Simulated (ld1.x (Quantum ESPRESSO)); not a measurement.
## Pseudopotential generation for Zr (Z = 40): RRKJ, PBE, scalar-relativistic.

Input for ld1.x (Quantum ESPRESSO) 7.5:

```
&input
   title='Zr', zed=40., rel=1, dft='PBE', iswitch=3,
   config='[Kr] 4d2 5s1.5 5p0.5',
   nld=3, rlderiv=2.60, eminld=-6.0, emaxld=5.0, deld=0.02
 /
 &inputp
   pseudotype=2, tm=.false., rho0=0.001, lloc=2,
   nlcc=.true., new_core_ps=.true.,
   file_pseudopw='Zr.UPF', file_wfcaegen='ae.wfc', file_wfcncgen='nc.wfc', file_beta='beta', file_chi='chi'
 /
3
4S  1  0   2.00   0.00  1.50  1.50  0.0
4P  2  1   6.00   0.00  1.70  1.70  0.0
4D  3  2   2.00   0.00  2.40  2.40  0.0
 &test
   configts(1)='4s2 4p6 4d2 5s1.5 5p0.5'
 /
```

Command:

```bash
ld1.x < Zr.in > Zr.out
```

Output (shortened: banner, matrices, multipoles, cross overlaps and the repeated all-electron block are left out):

```
Program LD1 v.7.5
     --------------------------- All-electron run ----------------------------

     Zr
     scalar relativistic calculation

     atomic number is 40.00
     dft =PBE   lsd =0 sic =0 latt =0  beta=0.20 tr2=1.0E-14
     Exchange-correlation= PBE
                           (   1   4   3   4   0   0   0)
     mesh =1225 r(mesh) = 100.59681 a.u. xmin = -7.00 dx = 0.01250
     1 Ry =  13.60569312 eV, c = 137.03599908

     n l     nl                  e(Ry)          e(Ha)          e(eV)
     1 0     1S 1( 2.00)     -1310.1708      -655.0854    -17825.7815
     2 0     2S 1( 2.00)      -181.5764       -90.7882     -2470.4733
     2 1     2P 1( 6.00)      -161.9237       -80.9618     -2203.0840
     3 0     3S 1( 2.00)       -29.7966       -14.8983      -405.4032
     3 1     3P 1( 6.00)       -23.3939       -11.6969      -318.2901
     4 0     4S 1( 2.00)        -4.0526        -2.0263       -55.1381
     4 1     4P 1( 6.00)        -2.4323        -1.2161       -33.0931
     3 2     3D 1(10.00)       -12.8872        -6.4436      -175.3390
     4 2     4D 1( 2.00)        -0.3044        -0.1522        -4.1414
     5 0     5S 1( 1.50)        -0.3538        -0.1769        -4.8142
     5 1     5P 1( 0.50)        -0.1302        -0.0651        -1.7717

     final scf error:  4.2E-15 reached in  24 iterations

     Etot =   -7196.956350 Ry,   -3598.478175 Ha,  -97919.579511 eV

     Ekin =    7400.066262 Ry,    3700.033131 Ha,  100683.030656 eV
     Encl =  -17327.433293 Ry,   -8663.716647 Ha, -235751.739998 eV
     Eh   =    2958.152075 Ry,    1479.076038 Ha,   40247.709345 eV
     Exc  =    -227.741394 Ry,    -113.870697 Ha,   -3098.579514 eV

     normalization and overlap integrals

     s(1S/1S) =  1.000000  <r> =   0.0371  <r2> =    0.0019  r(max) =   0.0241
     s(2S/2S) =  1.000000  <r> =   0.1626  <r2> =    0.0312  r(max) =   0.1368
     s(2P/2P) =  1.000000  <r> =   0.1417  <r2> =    0.0245  r(max) =   0.1093
     s(3S/3S) =  1.000000  <r> =   0.4585  <r2> =    0.2410  r(max) =   0.4060
     s(3P/3P) =  1.000000  <r> =   0.4621  <r2> =    0.2489  r(max) =   0.4010
     s(4S/4S) =  1.000000  <r> =   1.2128  <r2> =    1.6685  r(max) =   1.0764
     s(4P/4P) =  1.000000  <r> =   1.3681  <r2> =    2.1489  r(max) =   1.1748
     s(3D/3D) =  1.000000  <r> =   0.4525  <r2> =    0.2477  r(max) =   0.3495
     s(4D/4D) =  1.000000  <r> =   2.2611  <r2> =    6.3841  r(max) =   1.5859
     s(5S/5S) =  1.000000  <r> =   3.6921  <r2> =   15.5616  r(max) =   3.1147
     s(5P/5P) =  1.000000  <r> =   5.0705  <r2> =   29.8919  r(max) =   4.1005

     ------------------------ End of All-electron run ------------------------

     --------------------- Generating NC pseudopotential ---------------------

      Generating local pot.: lloc=2, matching radius rcloc =   2.4000

      Computing core charge for nlcc:

       r > 0.80 : true rho core
      Core charge pseudized with two Bessel functions
      Integrated core pseudo-charge :  16.59

      Wfc   4S  rcut= 1.509  Estimated cut-off energy=       22.32 Ry
      Using 4 Bessel functions for this wfc, rho(0) = 0.001
      This function has    0 nodes for 0 < r <    1.509

      Wfc   4P  rcut= 1.709  Estimated cut-off energy=       61.64 Ry
      This function has    0 nodes for 0 < r <    1.709

     ------------------- End of pseudopotential generation -------------------

     Computing logarithmic derivative in   2.59838
     Computing logarithmic derivative in   2.59838
     Computing the partial wave expansion
     R is outside the sphere for l=    0 j= 0.00
     R is outside the sphere for l=    1 j= 0.00
       no projector for channel:   2

     ---------------------- Testing the pseudopotential ----------------------

     Zr
     scalar relativistic calculation

     atomic number is 40.00   valence charge is 12.00
     dft =PBE   lsd =0 sic =0 latt =0  beta=0.20 tr2=1.0E-14
     mesh =1225 r(mesh) = 100.59681 xmin = -7.00 dx = 0.01250

     n l     nl             e AE (Ry)        e PS (Ry)    De AE-PS (Ry)
     1 0     4S   1( 2.00)       -4.05258       -4.05258       -0.00000
     2 1     4P   1( 6.00)       -2.43230       -2.43230       -0.00000
     3 2     4D   1( 2.00)       -0.30439       -0.30439        0.00000
     2 0     5S   1( 1.50)       -0.35384       -0.34929       -0.00455
     3 1     5P   1( 0.50)       -0.13022       -0.12906       -0.00116

     eps = 8.9E-15  iter = 15

     Etot =   -7196.956350 Ry,   -3598.478175 Ha,  -97919.579511 eV
     Etotps =  -144.422860 Ry,     -72.211430 Ha,   -1964.973109 eV

     Ekin =      28.631461 Ry,      14.315730 Ha,     389.550867 eV
     Encl =    -185.623519 Ry,     -92.811760 Ha,   -2525.536641 eV
     Ehrt =      72.835559 Ry,      36.417779 Ha,     990.978259 eV
     Ecxc =     -63.967254 Ry,     -31.983627 Ha,    -870.318833 eV
     (Ecc =     -50.447287 Ry,     -25.223643 Ha,    -686.370305 eV)
     Epseu=       3.700895 Ry,       1.850447 Ha,      50.353240 eV

     ---------------------- End of pseudopotential test ----------------------
```

ld1.x takes every shell without a wave as core, so the model core holds the 5p, 5s electrons as well and exchange and correlation see them twice. This cancels in the reference configuration, but the file is broken for other ones, and its errors say nothing about a proper core correction.

Generation and configuration tests took about 1.8 s on one core of a shared server CPU.
